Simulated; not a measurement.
## Worked example: BH2I + CH2F2O → BH2(OH) + CHF2I

Species: BH2I `BI`, singlet; CH2F2O `OC(F)F`, singlet; BH2(OH), singlet; CHF2I (difluoroiodomethane) `FC(F)I`, singlet. The partners trade I for OH: B–I and C–OH bonds give way to B–OH and C–I.

Shapes, held fixed at every level: PBE0-D4/def2-TZVP. Flexible molecules stand in one conformer, not always the lowest. Programs: an electronic-structure code. The zero-point and thermal change to 298 K, harmonic and unscaled (PBE0-D4/def2-TZVP), is +0.8 kJ/mol.

At CCSD(T)/def2-TZVPP; 1 Eh = 2625.50 kJ/mol:

```
species  energy (Eh)
   BH2I  -323.125743
 CH2F2O  -313.862338
BH2(OH)  -101.752038
  CHF2I  -535.243658
```

**Question.** Work out ΔH(298 K) of the reaction at this level.

**Answer.** 
1. Products less reactants: (-101.752038) + (-535.243658) − [(-323.125743) + (-313.862338)] = -0.007615 Eh = -20.0 kJ/mol.
2. With the thermal change: -20.0 + (+0.8) = -19.2 kJ/mol.

Other levels give -27.6 (B2PLYP/def2-TZVPP) to -4.3 kJ/mol (HF/def2-TZVPP). No measured value is set beside it here. For atoms past krypton def2 sets carry core potentials with scalar relativity. Outer-core shells of I are correlated in most correlated rows, in sets that cover them unevenly.

Cost: 28 timed runs behind this (inputs of 4 to 6 atoms) took 0.3 to 48 s of wall time each (median 1.6 s), on 2 to 4 threads of Arm Neoverse V1 (where recorded). Some hosts were shared, and the program was a development build.
